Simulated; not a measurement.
Reactions of `[SeH]C1OCS1`.

Isolated molecules relaxed with PBE0-D4/def2-TZVP; ΔE leaves out vibrations. CCSD(T)/CBS adds triple-zeta CCSD(T) − MP2 to the extrapolated MP2 energy (def2 sets, frozen cores). This one scheme is used for every species. DFT in def2-TZVPP. For Ga, Se outer-core shells are correlated without core-valence functions, which leaves a few kJ/mol of doubt a bond. Scalar relativity is left out up to krypton. Each species was taken in one conformer, which may not be the lowest.

```
                                                            reaction  PBE-D4 (kJ/mol)  r2SCAN-D4 (kJ/mol)  CCSD/CBS(def2) (kJ/mol)  ωB97M-V (kJ/mol)
  `[SeH]C1OCS1` + `[Cl][GaH][Cl]` → `[Cl][Ga]([Cl])[SeH]` + `C1OCS1`             -123                -131                     -137              -131
`[SeH]C1OCS1` + `F[SiH2]O[SiH3]` → `F[SiH]([SeH])O[SiH3]` + `C1OCS1`              -93                 -98                     -101              -100
        `[SeH]C1OCS1` + `O[SiH]1CN1` → `O[Si]1([SeH])CN1` + `C1OCS1`              -85                 -91                      -94               -92
                 `[SeH]C1OCS1` + `C=CCl` → `C=C(Cl)[SeH]` + `C1OCS1`               17                  16                       14                14
  `[SeH]C1OCS1` + `[OH][AlH][OH]` → `[OH][Al]([OH])[SeH]` + `C1OCS1`             -134                -146                     -151              -144
```

Give the CCSD(T)/CBS values in the same order. (An estimate is asked.)

The program gave: -134, -98, -91, 15, -146 kJ/mol.

Largest T1 diagnostic: 0.012, for `[OH][AlH][OH]`.

Wall times of runs on species here (4 to 10 atoms): PBE-D4/def2-TZVPP single point (12 runs), 0.45 to 3.4 s each; r2SCAN-D4/def2-TZVPP single point (12 runs), 0.75 to 7 s each; PBE0-D4/def2-TZVP relaxation (12 runs), 2.6 s to 2.9 min each; PBE0-D4/def2-TZVP vibrational analysis (10 runs), 11 s to 2.5 min each. They ran on 2 to 4 threads of various AMD EPYC, Arm Neoverse and Intel Xeon processors (where recorded). Some hosts were shared with other jobs. The program was a development build.
